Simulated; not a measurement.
The gradient vanishes at this geometry of GaCl3.

```xyz
4

Ga     0.0000     0.0000     0.0000
Cl    -1.7413    -1.1709    -0.2212
Cl     0.0528     1.9667    -0.7624
Cl     1.6885    -0.7958     0.9836
```
Charge 0, spin multiplicity 1.

### Question
Is this stationary point a minimum or a saddle point for frozen-core MP2/def2-TZVP, restricted? Give the evidence from the Hessian.

### Answer
Minimum. Harmonic wavenumbers (cm⁻¹): 126, 126, 143, 390, 482, 482.
